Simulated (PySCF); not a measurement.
$^{29}$Si chemical shifts

PySCF calculation with NMR shieldings at PBE0/pcSseg-1/GIAO and structure optimised with GFN2-xTB; one averaged value for each set of equivalent atoms, no relativistic terms, no solvent model, one conformer.

Shieldings were converted by a linear fit to measured shifts: $^{29}$Si (scatter 8.9 ppm rms, 25.8 ppm with the 6 outliers that the fit left out vs TMS, solution or neat liquid). A few per cent of atoms miss by over 2 rms, more outside the fitted compound classes.

Problem. Give the $^{29}$Si shifts of `[SiH3]c1cpccc1C1CC1`, `C=C[Si@H]([SiH3])O[SiH2]O[SiH3]`, `[SiH3][SiH]([SiH3])c1ccco1`, `CO[SiH2]O[SiH2]C(=O)O[SiH3]`, `C[Si]([SiH3])([SiH3])[SiH2]OC=O`, `F/C=C/C[Si@@H](F)C[SiH3]`, `C[SiH2]/C=C(\[SiH3])C(F)F`.

Solution. 
```json
{"compound": "[SiH3]c1cpccc1C1CC1", "environment": "silicon bonded to C, 3 H", "δ (ppm)": "-62.9"}
{"compound": "[CH2:1]=[CH:2][Si@H:3]([SiH3:4])[O:5][SiH2:6][O:7][SiH3:8]", "environment": "Si3: silicon bonded to C, O, Si, H", "δ (ppm)": "-22.2"}
{"compound": "[CH2:1]=[CH:2][Si@H:3]([SiH3:4])[O:5][SiH2:6][O:7][SiH3:8]", "environment": "Si8: silicon bonded to O, 3 H", "δ (ppm)": "-42.4"}
{"compound": "[CH2:1]=[CH:2][Si@H:3]([SiH3:4])[O:5][SiH2:6][O:7][SiH3:8]", "environment": "Si6: silicon bonded to 2 O, 2 H", "δ (ppm)": "-45.8"}
{"compound": "[CH2:1]=[CH:2][Si@H:3]([SiH3:4])[O:5][SiH2:6][O:7][SiH3:8]", "environment": "Si4: silicon bonded to Si, 3 H", "δ (ppm)": "-106.2"}
{"compound": "[SiH3:1][SiH:2]([SiH3:3])[c:4]1[cH:5][cH:6][cH:7][o:8]1", "environment": "Si2: silicon bonded to C, 2 Si, H", "δ (ppm)": "-83.4"}
{"compound": "[SiH3:1][SiH:2]([SiH3:3])[c:4]1[cH:5][cH:6][cH:7][o:8]1", "environment": "Si1/3: silicon bonded to Si, 3 H (×2)", "δ (ppm)": "-100.7"}
{"compound": "[CH3:1][O:2][SiH2:3][O:4][SiH2:5][C:6](=[O:7])[O:8][SiH3:9]", "environment": "Si3: silicon bonded to 2 O, 2 H", "δ (ppm)": "-37.7"}
{"compound": "[CH3:1][O:2][SiH2:3][O:4][SiH2:5][C:6](=[O:7])[O:8][SiH3:9]", "environment": "Si9: silicon bonded to O, 3 H", "δ (ppm)": "-42.8"}
{"compound": "[CH3:1][O:2][SiH2:3][O:4][SiH2:5][C:6](=[O:7])[O:8][SiH3:9]", "environment": "Si5: silicon bonded to C, O, 2 H", "δ (ppm)": "-52.2"}
{"compound": "[CH3:1][Si:2]([SiH3:3])([SiH3:4])[SiH2:5][O:6][CH:7]=[O:8]", "environment": "Si5: silicon bonded to O, Si, 2 H", "δ (ppm)": "-26.8"}
{"compound": "[CH3:1][Si:2]([SiH3:3])([SiH3:4])[SiH2:5][O:6][CH:7]=[O:8]", "environment": "Si2: silicon bonded to C, 3 Si", "δ (ppm)": "-80.7"}
{"compound": "[CH3:1][Si:2]([SiH3:3])([SiH3:4])[SiH2:5][O:6][CH:7]=[O:8]", "environment": "Si3/4: silicon bonded to Si, 3 H (×2)", "δ (ppm)": "-94.8"}
{"compound": "[F:1]/[CH:2]=[CH:3]/[CH2:4][Si@@H:5]([F:6])[CH2:7][SiH3:8]", "environment": "Si5: silicon bonded to 2 C, F, H", "δ (ppm)": "7.7"}
{"compound": "[F:1]/[CH:2]=[CH:3]/[CH2:4][Si@@H:5]([F:6])[CH2:7][SiH3:8]", "environment": "Si8: silicon bonded to C, 3 H", "δ (ppm)": "-71.0"}
{"compound": "[CH3:1][SiH2:2]/[CH:3]=[C:4](\\[SiH3:5])[CH:6]([F:7])[F:8]", "environment": "Si2: silicon bonded to 2 C, 2 H", "δ (ppm)": "-50.8"}
{"compound": "[CH3:1][SiH2:2]/[CH:3]=[C:4](\\[SiH3:5])[CH:6]([F:7])[F:8]", "environment": "Si5: silicon bonded to C, 3 H", "δ (ppm)": "-76.7"}
```

Cost: 7 timed runs behind this (PBE0/pcSseg-1 NMR shielding; inputs of 18 to 21 atoms) took 29 s to 2.8 min of wall time each (median 44 s), on one thread of Arm Neoverse V2 or Intel Xeon at 2.5 GHz. The hosts were shared with other jobs, which can slow a run.
